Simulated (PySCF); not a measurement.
# A series of derivatives of ClCC(Cl)C1C[SiH2]1

Parent skeleton `[Cl:1][CH2:2][CH:3]([Cl:4])[CH:5]1[CH2:6][SiH2:7]1`; one hydrogen on atom 2 is replaced by X. Hydrogens on one atom are averaged.

Computed data (PySCF 2.14): coordinates at the GFN2-xTB level, shielding tensors at PBE0/pcSseg-1 (GIAO). Relativity neglected, gas phase, single conformer.

Scale: 35Cl (σ = 949.78 ppm) vs HCl; TMS for 13C (σ = 186.93 ppm) and 29Si (σ = 349.16 ppm) and 1H (σ = 31.72 ppm) (reference shieldings calculated alike).

Parent (X = H): Cl1 119.4, C2 55.7, C3 76.3, Cl4 215.7, C5 16.3, C6 0.8, Si7 -129.6, H(C2) 3.83, H(C3) 3.48 ppm. Effects are Δδ = δ(X) − δ(H), positive for deshielding.

Problem. Order these by the shift of H(C2), most shielded first.
A. X = CHCl2
B. X = CH2F
C. X = F

Solution. A (+0.39 ppm), B (+0.52 ppm), C (+2.68 ppm).

Run times: 4 timed runs behind this (PBE0/pcSseg-1 NMR shielding; inputs of 15 to 18 atoms) needed 62 s to 1.9 min of wall time each, on one thread of Arm Neoverse N1. The hosts were shared with other jobs, which can slow a run.
